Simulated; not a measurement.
Results of a calculation; reference values are marked as such.
Task: Valence configurations of Mt (all share [Rn]). Code: a radial shooting solver on a logarithmic mesh with Libxc functionals. Model: scalar-relativistic Kohn-Sham, PBE, spin-polarised, spherical densities, point nucleus; open shells are filled with parallel spins first (spin-orbit coupling, left out, can overturn this in heavy ions). Order these by energy: 5f14 6d6.5 7s2 7p0.5; 5f14 6d7.5 7s1.5; 5f12 6d9 7s1 7p1; 5f12 6d9 7s2; 5f11 6d8 7s2 7p2; 5f14 6d9; 5f11 6d9 7s2 7p1; 5f14 6d7 7s2; 5f11 6d10 7s2; 5f11 6d9 7s1 7p2.

Result: From the lowest, in eV above it: 5f14 6d7 7s2 0.000; 5f14 6d7.5 7s1.5 1.291; 5f14 6d6.5 7s2 7p0.5 1.991; 5f14 6d9 6.420; 5f12 6d9 7s2 98.513; 5f12 6d9 7s1 7p1 105.68; 5f11 6d10 7s2 154.54; 5f11 6d9 7s2 7p1 162.65; 5f11 6d9 7s1 7p2 170.71; 5f11 6d8 7s2 7p2 172.28. A standard periodic table (an extrapolation for this element) lists [Rn] 5f14 6d7 7s2 as the ground configuration; this level of theory agrees among the configurations tried. The energies are those of spherical high-spin densities, not of single terms.

Run times: 10 timed runs behind this took 0.53 to 0.56 s of wall time each (median 0.55 s), on one thread (processor not recorded).
